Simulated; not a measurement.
All-electron atom: Ir IV in [Xe] 4f14 5d6.

Calculated with a radial shooting solver on a logarithmic mesh with Libxc functionals: non-relativistic Kohn-Sham, HCTH/407, spin-polarised, spherical densities, point nucleus; open shells are filled with parallel spins first (spin-orbit coupling, left out, can overturn this in heavy ions); relativity is left out, which matters for an element this heavy.

Energy parts (eV):
part                       energy
total                  -457667.18
kinetic                 457553.76
electron-nucleus      -1087493.19
Hartree                 181474.04
exchange-correlation     -9201.80

Orbitals (lengths in bohr, moments of r in powers of bohr; r(90%) holds 90 % of the orbital's charge):
orbital  occ.  eigenvalue (eV)  r(90%)      <r>
1s up       1        -69288.62  0.0350  0.01967
1s down     1        -69288.62  0.0350  0.01967
2s up       1        -11533.67   0.127  0.08294
2s down     1        -11533.32   0.127  0.08294
2p up       3        -11080.71   0.113  0.07010
2p down     3        -11080.44   0.113  0.07010
3s up       1        -2701.246   0.306   0.2098
3s down     1        -2701.086   0.306   0.2098
3p up       3        -2488.523   0.298   0.2000
3p down     3        -2488.363   0.298   0.2000
3d up       5        -2091.308   0.270   0.1749
3d down     5        -2091.067   0.270   0.1749
4s up       1        -586.0723   0.664   0.4642
4s down     1        -585.8362   0.664   0.4642
4p up       3        -495.2936   0.680   0.4692
4p down     3        -495.0407   0.679   0.4692
4d up       5        -328.7367   0.716   0.4800
4d down     5        -328.4216   0.715   0.4798
5s up       1        -111.4332    1.53    1.074
5s down     1        -108.4545    1.52    1.067
4f up       7        -107.1546   0.838   0.5197
4f down     7        -106.6635   0.833   0.5174
5p up       3         -83.4031    1.69    1.167
5p down     3         -80.1250    1.68    1.160
5d up       5         -39.7603    2.24    1.497
5d down     1         -36.4089    2.38    1.546
6s down     0         -28.7152    3.70    2.665
6s up       0         -28.4895    3.68    2.573
6p down     0         -22.7307    4.09    2.954
6p up       0         -21.9383    4.29    2.987

The highest occupied level is 5d down at -36.409 eV. The spin density at the nucleus is -4.049 e/bohr^3 (1s -0.078, 2s -0.271, 3s -0.233, 4s 0.413, 5s -3.880).

The run behind this took 0.27 s (wall time) on one thread (processor not recorded).
